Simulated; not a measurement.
Reactions of BGaH7NSi, SMILES `N[B]([SiH3])[GaH2]`.

Computed with an electronic-structure code on PBE0-D4/def2-TZVP structures; ΔE is electronic, products minus reactants. CBS: MP2 limit from def2 TZ/QZ plus the TZ coupled-cluster correction, frozen cores. This one scheme is used for every species, atoms too. For atomizations the MP2-based limit and the directly extrapolated one differ by several kJ/mol either way, and by 10 to 25 for some Ge, Se and Sn compounds, so smaller differences from it don't rank the levels. No spin–orbit coupling; open shells (•) take unrestricted orbitals. Spin–orbit coupling would lower the free atoms: a little for B, Si; clearly for Ga. For Ga, Se outer-core shells are correlated without core-valence functions, so the limit isn't a true one: a few kJ/mol of doubt a bond, and 10 to 20 or more in all where bonds break to atoms. Scalar relativity is left out up to krypton. One conformer a species, not always the lowest.

(1) Order these by ΔE at CCSD(T)/CBS, lowest first. (Estimate.)
A. `N[B]([SiH3])[GaH2]` → B• + Ga• + 7 H• + N• + Si•
B. `N[B]([SiH3])[GaH2]` + `C=[CH][Ga]([OH])[SiH3]` → `[OH][Ga]([SiH3])[GaH2]` + `C=CB(N)[SiH3]`
C. `N[B]([SiH3])[GaH2]` + HCl → `[SiH3][B](Cl)[GaH2]` + NH₃
D. `N[B]([SiH3])[GaH2]` → `[NH2][GaH][BH][SiH3]`
E. `N[B]([SiH3])[GaH2]` + H–F → `NB(F)[SiH3]` + `[GaH3]`
F. `N[B]([SiH3])[GaH2]` + `C[Se]C` → `C[Se][B](N)[GaH2]` + `C[SiH3]`

Largest T1 diagnostic: 0.015, for `[OH][Ga]([SiH3])[GaH2]`.

Results:

(1) E (-133.9 kJ/mol), F (-121.9 kJ/mol), B (-63.8 kJ/mol), C (+42.8 kJ/mol), D (+77.6 kJ/mol), A (+3307.2 kJ/mol).

Wall-clock times of runs on species here (2 to 13 atoms): PBE0-D4/def2-TZVP relaxation (14 runs), 0.65 to 77 s each on 2 to 4 threads, plus one NVIDIA H100 GPU for one of the runs; PBE0-D4/def2-TZVP vibrational analysis (13 runs), 1.2 s to 3.2 min each on 2 to 4 threads, plus one NVIDIA H100 GPU for one of the runs. They ran on various AMD EPYC, Arm Neoverse and Intel Xeon processors (where recorded). Some hosts and some GPUs were shared with other jobs. The program was a development build.
